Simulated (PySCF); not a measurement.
**Question.** Give a GFN2-xTB geometry of `COCC[C@H]([O])O` [radical]. (Doublet state.)

**Answer.** 
```
atom  x, y, z in Å
C1    -2.505    0.005   -0.486
O2    -1.605   -1.074   -0.407
C3    -0.424   -0.821    0.312
C4     0.584   -0.031   -0.517
C5     1.918    0.228    0.331
O6     1.695    0.799    1.449
O7     2.815    0.860   -0.540
H8    -2.156    0.783   -1.173
H9    -2.674    0.451    0.501
H10   -3.439   -0.406   -0.865
H11   -0.015   -1.806    0.557
H12   -0.633   -0.281    1.245
H13    0.208    0.963   -0.763
H14    0.857   -0.556   -1.430
H15    2.304   -0.821    0.447
H16    3.061    1.714   -0.158
```

Any rigid rotation of these coordinates is as good. Atoms count from 1 in this order. The C–C distances run from 1.526 Å (C3–C4, drawn single) to 1.602 Å (C4–C5, drawn single), a spread of 0.076 Å. The 4 C–O bonds span 1.275 Å (C5–O6, drawn single) to 1.408 Å (C1–O2, drawn single), a spread of 0.133 Å. Of the pairs four or more bonds apart, O6···H12 is among the closest relative to their van der Waals radii: 2.57 Å, 95 % of the sum of Bondi's values. O7 (oxygen bonded to C and H) is bent (angle 108.4°).

Bonds between heavy atoms (Å): C1–O2 1.408, O2–C3 1.405, C3–C4 1.526, C4–C5 1.602, C5–O6 1.275, C5–O7 1.401.

Computed geometry: GFN2-xTB, gas phase. This method treats the open shell by occupation alone, without spin polarisation.

Point group: C1 (no symmetry element, even within 0.4 Å). Stationary, but not proved a minimum. Torsions: C1–O2–C3–C4 -79°, O2–C3–C4–C5 180°, C3–C4–C5–O6 -55°, C4–C5–O7–H 121°.

One conformer stands for the species.

The calculation behind this (16 atoms in its input) took 54 s (wall time) on one thread (processor not recorded).
